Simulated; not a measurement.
Start from `CC[BH][AlH][CH3]` and change one atom or group to get `CCBN[SiH3]`.

PBE0-D4/def2-TZVP geometries, multiplicity 1. Each molecule was computed in one conformer, which needn't be the lowest.

```json
{"property": "HOMO energy (B3LYP/def2-TZVPP) / eV", "`CC[BH][AlH][CH3]`": "-6.56"}
{"property": "LUMO energy (PBE/def2-TZVPP) / eV", "`CC[BH][AlH][CH3]`": "-2.57"}
{"property": "LUMO energy (ωB97M-V/def2-TZVPP) / eV", "`CC[BH][AlH][CH3]`": "0.26"}
{"property": "size of the dipole moment (B3LYP/def2-TZVPP) / D", "`CC[BH][AlH][CH3]`": "1.15"}
{"property": "HOMO energy (PBE0/def2-TZVPP) / eV", "`CC[BH][AlH][CH3]`": "-6.73"}
{"property": "HOMO energy (ωB97M-V/def2-TZVPP) / eV", "`CC[BH][AlH][CH3]`": "-8.86"}
```

Question: What does the change do to each property? (An estimate is asked.)

Answer: the program gave:
```json
{"property": "HOMO energy (B3LYP/def2-TZVPP) / eV", "`CCBN[SiH3]`": "-8.02", "shift": "-1.46"}
{"property": "LUMO energy (PBE/def2-TZVPP) / eV", "`CCBN[SiH3]`": "-0.73", "shift": "1.84"}
{"property": "LUMO energy (ωB97M-V/def2-TZVPP) / eV", "`CCBN[SiH3]`": "1.90", "shift": "1.64"}
{"property": "size of the dipole moment (B3LYP/def2-TZVPP) / D", "`CCBN[SiH3]`": "1.16", "shift": "0.01"}
{"property": "HOMO energy (PBE0/def2-TZVPP) / eV", "`CCBN[SiH3]`": "-8.24", "shift": "-1.51"}
{"property": "HOMO energy (ωB97M-V/def2-TZVPP) / eV", "`CCBN[SiH3]`": "-10.53", "shift": "-1.67"}
```

With PBE0 the HOMO falls by 1.51 eV and the LUMO rises by 1.87 eV, so the gap widens by about 3.38 eV. PBE moves the HOMO by -1.35 eV and ωB97M-V by -1.67 eV. Dipoles are sizes alone; their direction can turn.

B3LYP here is the variant with VWN-RPA as its local correlation; programs differ in this.

Positive LUMOs are unbound, so they and the gaps depend on the basis.

Wall times of runs on species here (15 atoms): PBE0-D4/def2-TZVPP single point (2 runs), 2.9 to 4.1 s each; wB97M-V/def2-TZVPP single point (2 runs), 10 to 18 s each; PBE0-D4/def2-TZVP relaxation (2 runs), 34 to 93 s each. They ran on 4 threads of Arm Neoverse V1 or Intel Xeon at 2.6 GHz. The hosts were shared with other jobs. The program was a development build.
